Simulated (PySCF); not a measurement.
## Electric field gradients and quadrupole coupling constants

Compound: C5H14N2.
Z-matrix (Å and degrees, GFN2-xTB geometry), rows numbered from 1:
```
C 
C   1  1.5252
C   2  1.5266  1  110.85
C   2  1.5316  1  110.25  3  -121.57
N   4  1.4546  2  112.46  1   -56.76
C   5  1.4499  4  113.05  2   -78.97
N   5  1.4177  4  108.96  2   154.96
H   1  1.0859  2  109.86  3   177.29
H   1  1.0878  2  110.69  3   -62.14
H   1  1.0873  2  110.19  3    58.00
H   2  1.0951  1  108.68  3   118.88
H   3  1.0876  2  110.42  1    58.58
H   3  1.0880  2  110.79  1   178.69
H   3  1.0879  2  110.36  1   -61.25
H   4  1.0919  2  108.88  1    60.50
H   4  1.1046  2  109.73  1   178.77
H   6  1.0871  5  109.42  4    59.52
H   6  1.0912  5  109.03  4   177.90
H   6  1.1038  5  112.46  4   -61.46
H   7  1.0158  5  108.28  4  -162.43
H   7  1.0265  5  111.71  4    78.68
```

Field gradients from the PBE0/pcSseg-1 density (PySCF, non-relativistic), principal values in atomic units, ordered |Vxx| ≤ |Vyy| ≤ |Vzz|:

| atom | Vxx | Vyy | Vzz |
| --- | --- | --- | --- |
| N5 | 0.4710 | 0.9877 | -1.4587 |
| N7 | 0.3770 | 0.9671 | -1.3441 |

Task: Find the asymmetry η = (Vxx − Vyy)/Vzz and the couplings χ = eQV/h (234.96 MHz × Q in barn × V in au), with Q(14N) = 0.02044 b.

Result: 
```json
{"atom": "N5", "environment": "hydrazine nitrogen", "nucleus": "14N", "η": "0.35", "χzz (MHz)": "-7.01", "χxx (MHz)": "2.26", "χyy (MHz)": "4.74"}
{"atom": "N7", "environment": "hydrazine nitrogen", "nucleus": "14N", "η": "0.44", "χzz (MHz)": "-6.46", "χxx (MHz)": "1.81", "χyy (MHz)": "4.64"}
```

Task: What is Vzz at N5 in SI units (1 au = 9.71736 × 10²¹ V/m²)?

Result: -1.4587 au = -14.175 × 10²¹ V/m².

Task: And the gradient at the other heavy atoms, for which no coupling is worked out here?

Result: 
| atom | environment | Vzz (au) | η |
| --- | --- | --- | --- |
| C1 | methyl carbon | 0.062 | 0.87 |
| C2 | sp3 CH carbon | -0.035 | 0.45 |
| C3 | methyl carbon | 0.041 | 0.06 |
| C4 | sp3 carbon bound to nitrogen | 0.220 | 0.39 |
| C6 | N-methyl carbon | 0.196 | 0.19 |

Were the hydrogens deuterons (Q(2H) = 0.00286 b), χzz would run from 188 kHz (H16) to 263 kHz (H20).

The structure is a single GFN2-xTB conformer in the gas phase; no vibrational or solvent corrections. GFN2-xTB bond lengths can be off by several hundredths of an ångström, more for odd bonds, and the gradients follow them. The basis is small and wasn't made for field gradients, so the couplings can be 20 % off.

These values come from a run that also computed NMR shieldings. Time: 34 s of wall time. Hardware: one thread of an x86-64 server (shared host).
